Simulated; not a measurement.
Ionisation ladder of bismuth, from Bi XLV to Bi LXVI. Each ion is in the ground configuration listed by NIST, and IE = E(next ion) - E(this ion). Calculated with a radial shooting solver on a logarithmic mesh with Libxc functionals: Dirac Kohn-Sham, BLYP, spin-unpolarised, spherical densities, finite nucleus; open shells fill j = l - 1/2 first; Fermi nuclear charge, rms radius 5.5211 fm.

Bi XLV: configuration [Kr] 4d3; E (hartree) -20293.0929; IE, Delta-SCF (eV) 2257.5; <r> HOMO (bohr) 0.352; IE, NIST (eV) 2253; kind theory; error (eV) +4.5
Bi XLVI: configuration [Kr] 4d2; E (hartree) -20210.1299; IE, Delta-SCF (eV) 2323.3; <r> HOMO (bohr) 0.349; IE, NIST (eV) 2321; kind theory; error (eV) +2.3
Bi XLVII: configuration [Kr] 4d1; E (hartree) -20124.7492; IE, Delta-SCF (eV) 2389.7; <r> HOMO (bohr) 0.347; IE, NIST (eV) 2385; kind theory; error (eV) +4.7
Bi XLVIII: configuration [Kr]; E (hartree) -20036.9309; IE, Delta-SCF (eV) 2644.9; <r> HOMO (bohr) 0.358; IE, NIST (eV) 2641; kind theory; error (eV) +3.9
Bi XLIX: configuration [Ar] 3d10 4s2 4p5; E (hartree) -19939.7315; IE, Delta-SCF (eV) 2709.5; <r> HOMO (bohr) 0.356; IE, NIST (eV) 2703; kind theory; error (eV) +6.5
Bi L: configuration [Ar] 3d10 4s2 4p4; E (hartree) -19840.1603; IE, Delta-SCF (eV) 2774.3; <r> HOMO (bohr) 0.355; IE, NIST (eV) 2771; kind theory; error (eV) +3.3
Bi LI: configuration [Ar] 3d10 4s2 4p3; E (hartree) -19738.2083; IE, Delta-SCF (eV) 2839.2; <r> HOMO (bohr) 0.353; IE, NIST (eV) 2835; kind theory; error (eV) +4.2
Bi LII: configuration [Ar] 3d10 4s2 4p2; E (hartree) -19633.8688; IE, Delta-SCF (eV) 3090.6; <r> HOMO (bohr) 0.329; IE, NIST (eV) 3078; kind theory; error (eV) +12.6
Bi LIII: configuration [Ar] 3d10 4s2 4p1; E (hartree) -19520.2902; IE, Delta-SCF (eV) 3160.3; <r> HOMO (bohr) 0.328; IE, NIST (eV) 3151; kind theory; error (eV) +9.3
Bi LIV: configuration [Ar] 3d10 4s2; E (hartree) -19404.1508; IE, Delta-SCF (eV) 3347.1; <r> HOMO (bohr) 0.332; IE, NIST (eV) 3329; kind theory; error (eV) +18.1
Bi LV: configuration [Ar] 3d10 4s1; E (hartree) -19281.1482; IE, Delta-SCF (eV) 3415.2; <r> HOMO (bohr) 0.330; IE, NIST (eV) 3402; kind semi-emp.; error (eV) +13.4
Bi LVI: configuration [Ar] 3d10; E (hartree) -19155.6403; IE, Delta-SCF (eV) 5600.1; <r> HOMO (bohr) 0.154; IE, NIST (eV) 5599; kind theory; error (eV) +1.1
Bi LVII: configuration [Ar] 3d9; E (hartree) -18949.8387; IE, Delta-SCF (eV) 5749.9; <r> HOMO (bohr) 0.153; IE, NIST (eV) 5740; kind theory; error (eV) +9.9
Bi LVIII: configuration [Ar] 3d8; E (hartree) -18738.5341; IE, Delta-SCF (eV) 5901.1; <r> HOMO (bohr) 0.152; IE, NIST (eV) 5892; kind theory; error (eV) +9.1
Bi LIX: configuration [Ar] 3d7; E (hartree) -18521.6734; IE, Delta-SCF (eV) 6053.7; <r> HOMO (bohr) 0.151; IE, NIST (eV) 6054; kind theory; error (eV) -0.3
Bi LX: configuration [Ar] 3d6; E (hartree) -18299.2042; IE, Delta-SCF (eV) 6207.7; <r> HOMO (bohr) 0.150; IE, NIST (eV) 6208; kind theory; error (eV) -0.3
Bi LXI: configuration [Ar] 3d5; E (hartree) -18071.0750; IE, Delta-SCF (eV) 6363.1; <r> HOMO (bohr) 0.149; IE, NIST (eV) 6358; kind theory; error (eV) +5.1
Bi LXII: configuration [Ar] 3d4; E (hartree) -17837.2351; IE, Delta-SCF (eV) 6652.9; <r> HOMO (bohr) 0.144; IE, NIST (eV) 6648; kind theory; error (eV) +4.9
Bi LXIII: configuration [Ar] 3d3; E (hartree) -17592.7446; IE, Delta-SCF (eV) 6815.4; <r> HOMO (bohr) 0.143; IE, NIST (eV) 6804; kind theory; error (eV) +11.4
Bi LXIV: configuration [Ar] 3d2; E (hartree) -17342.2826; IE, Delta-SCF (eV) 6979.3; <r> HOMO (bohr) 0.142; IE, NIST (eV) 6977; kind theory; error (eV) +2.3
Bi LXV: configuration [Ar] 3d1; E (hartree) -17085.7990; IE, Delta-SCF (eV) 7144.4; <r> HOMO (bohr) 0.141; IE, NIST (eV) 7137; kind theory; error (eV) +7.4
Bi LXVI: configuration [Ar]; E (hartree) -16823.2460; IE, Delta-SCF (eV) 7596.3; <r> HOMO (bohr) 0.164; IE, NIST (eV) 7580; kind theory; error (eV) +16.3

Reference values: NIST Atomic Spectra Database (exp. = measured, semi-emp. = semi-empirical, theory = theoretical value adopted there). Errors are taken from the NIST values before rounding. The ionisation energy per charge of the ion left behind rises most, in proportion, at Bi LVI ([Ar] 3d10), from 62.095 to 100.00 eV. Spin polarisation and multiplet splitting are left out, so open shells lie too high by an amount that depends on their filling.

Beside tabulated values, note that spin-unpolarised runs miss the spin-polarisation part of the exchange energy of open shells.

Timing: 23 timed runs behind this took 0.05 to 0.09 s of wall time each (median 0.07 s), on one thread (processor not recorded).
